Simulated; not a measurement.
Reactions of `NC=C(N)C=O`.

Calculated with an electronic-structure code (gas phase, PBE0-D4/def2-TZVP geometries, no zero-point term in ΔE). CCSD(T)/CBS is the MP2 limit (def2-TZVPP, def2-QZVPP) plus CCSD(T) − MP2 in def2-TZVPP, frozen cores. This one scheme is used for every species, atoms too. Double bonds are as drawn, so ΔE can hold a change between cis and trans. Functionals use def2-TZVPP. Open shells (•) are unrestricted, without spin–orbit coupling. Spin–orbit coupling would lower the free atoms: a little for C, O. One conformer a species, not always the lowest.

| reaction | ωB97X-V (kcal/mol) | CCSD(T)/CBS(def2) (kcal/mol) |
| --- | --- | --- |
| `N/C=C(\N)C=O` + `[AlH2][NH][SiH3]` → `O=C[N]([AlH2])[SiH3]` + `N/C=C\N` | -0.3 | -1.5 |
| `N/C=C(\N)C=O` + H₂ → `N/C=C\N` + `C=O` | 4.0 | 1.8 |
| `N/C=C(\N)C=O` → `CN=C(O)C=N` | 8.4 | 6.5 |
| `N/C=C(\N)C=O` + H₂ → `N/C=C/C=O` + NH₃ | -17.6 | -19.3 |
| `N/C=C(\N)C=O` + H–F → `N/C=C(\N)F` + `C=O` | 21.7 | 23.9 |
| `N/C=C(\N)C=O` → 3 C• + 6 H• + 2 N• + O• | 1179.8 | 1171.8 |
| `N/C=C(\N)C=O` + `O[SiH2]F` → `O=CO[SiH2]F` + `N/C=C\N` | 2.5 | 2.3 |

Largest T1 diagnostic: 0.016, for `N/C=C/C=O`.

Wall-clock times of runs on species here (2 to 12 atoms): PBE0-D4/def2-TZVPP single point (13 runs), 0.05 to 3.6 s each; CCSD(T)/def2-TZVPP single point (13 runs), 0.1 s to 5 min each. They ran on 2 to 4 threads of various AMD EPYC, Arm Neoverse and Intel Xeon processors (where recorded). Some hosts were shared, and the program was a development build.
